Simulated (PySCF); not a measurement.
(OMe)3Hf-NH-SiH3, C₃H₁₃HfNO₃Si (singlet state).
Cartesian coordinates in Å at the PBE0-D3(BJ)/def2-SVP level; atoms count from 1:
```xyz
22
C3H13HfNO3Si angstrom
Hf     0.1352    0.2847    0.0829
O     -1.5560    0.3238   -0.8502
C     -2.7783    0.2921   -1.4910
O      0.7705    2.0608    0.4977
C      0.9847    3.3504    0.9469
O     -0.0402   -0.7964    1.6766
C     -0.1924   -1.6234    2.7711
N      1.5624   -0.5419   -1.1697
Si     1.4320   -2.0834   -1.9510
H     -2.8367   -0.5556   -2.1975
H     -3.6080    0.1840   -0.7690
H     -2.9527    1.2196   -2.0657
H      0.2351    4.0502    0.5353
H      0.9318    3.4076    2.0493
H      1.9825    3.7120    0.6407
H     -1.2365   -1.6215    3.1337
H      0.4532   -1.3019    3.6084
H      0.0747   -2.6671    2.5247
H      2.4045   -0.0162   -1.4008
H      1.3326   -2.0014   -3.4458
H      2.5694   -3.0109   -1.6415
H      0.1682   -2.7107   -1.4421
```

Method: PBE0-D3(BJ)/def2-SVP geometry optimisation, gas phase, def2 core potentials past Kr in PySCF.

(1) Which atoms are bound to Hf1, and at what distances?

(2) List the angles at Hf1.

(3) What is the shape at Hf1?

(4) What are the other bond lengths?

(5) Give some angles away from the centre.

(6) What are the rotational constants (commonest isotopes, rigid rotor)?

Results:

(1) 4 atoms: O4 1.931 Å, O2 1.932 Å, O6 1.934 Å, N8 2.071 Å. The nearest atom not counted as bound is H19, at 2.73 Å.

(2) 
| angle | degrees | distance of the outer atoms (Å) |
| --- | --- | --- |
| O2–Hf1–O4 | 111.9 | 3.20 |
| O4–Hf1–O6 | 111.5 | 3.20 |
| O6–Hf1–N8 | 109.7 | 3.28 |
| O2–Hf1–O6 | 109.3 | 3.15 |
| O2–Hf1–N8 | 108.6 | 3.25 |
| O4–Hf1–N8 | 105.7 | 3.19 |

(3) Distorted tetrahedral: angles from 105.7° to 111.9°; τ4 = (360° − α − β)/141° = 0.97 with α and β the two widest (0 for a square, 1 for a tetrahedron).

(4) O2–C3, O4–C5, O6–C7 1.381 Å; N8–Si9 1.733 Å. (A selection.)

(5) Hf1–O2–C3 177.2°, Hf1–O4–C5 168.2°, Hf1–N8–Si9 125.2°.

(6) A = 857.7, B = 616.2, C = 593.2 MHz: an asymmetric top.

Point group: near Cs, missed by 0.33 Å at most; the miss may be what the optimiser left on a soft mode. Charge 0, singlet. Stationary, but not proved a minimum.

Cost: the PBE0-D3(BJ)/def2-SVP geometry optimisation behind this (22 atoms in its input) took 15 min on one thread of Arm Neoverse V1, with a peak memory of 1 GiB. The host was shared with other jobs.
